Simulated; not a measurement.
Values are calculated unless marked as measured or tabulated.
I3.5+, configuration [Kr] 4d10 5s2 5p(up 1.5, down 0) (fractional occupations, a model configuration).

Code: a radial shooting solver on a logarithmic mesh with Libxc functionals. Model: scalar-relativistic Kohn-Sham, PBEsol, spin-polarised, spherical densities, finite nucleus; Fermi nuclear charge, rms radius 4.75 fm.

Energy parts (hartree):
part                        energy
total                  -7110.31784
kinetic                 7462.54768
electron-nucleus      -17137.38839
Hartree                 2741.37284
exchange-correlation    -176.84996

Orbitals (lengths in bohr, moments of r in powers of bohr; r(90%) holds 90 % of the orbital's charge):
orbital  occ.  eigenvalue (hartree)      <r^4>   <1/r>     <r^2>  r(90%)
1s up       1             -1212.931  2.645e-06   56.81  0.001005  0.0490
1s down     1             -1212.928  2.645e-06   56.81  0.001005  0.0490
2s up       1             -188.6293  0.0004508   13.02   0.01620   0.181
2s down     1             -188.6281  0.0004508   13.02   0.01620   0.181
2p up       3             -169.4872  0.0003258   12.45   0.01283   0.167
2p down     3             -169.4851  0.0003258   12.45   0.01283   0.167
3s up       1             -39.20472    0.01937   4.665    0.1129   0.462
3s down     1             -39.20248    0.01937   4.665    0.1129   0.462
3p up       3             -33.00083    0.02034   4.436    0.1131   0.468
3p down     3             -32.99831    0.02033   4.436    0.1131   0.468
3d up       5             -23.70003    0.01775   4.199   0.09862   0.453
3d down     5             -23.69765    0.01775   4.199   0.09861   0.453
4s up       1              -8.04698     0.5622   1.889    0.6180    1.07
4s down     1              -8.04188     0.5610   1.889    0.6176    1.07
4p up       3              -6.09985     0.7745   1.730    0.7134    1.16
4p down     3              -6.09426     0.7702   1.730    0.7121    1.16
4d up       5              -3.25797      1.628   1.447    0.9805    1.40
4d down     5              -3.24837      1.589   1.452    0.9715    1.39
5s up       1              -1.93690      19.16  0.7224     3.650    2.58
5s down     1              -1.87864      19.04  0.7283     3.625    2.58
5p up     1.5              -1.47775      33.07  0.6258     4.766    2.96
5p down     0              -1.41538      33.83  0.6268     4.797    2.98

The highest occupied level is 5p up at -40.211 eV. Summed over all electrons, <r^2> = 31.70 bohr^2, which gives a Langevin (diamagnetic) susceptibility term of -25.1 x 10^-6 cm^3/mol.

Cost: the calculation behind this took 0.3 s on one thread (processor not recorded).
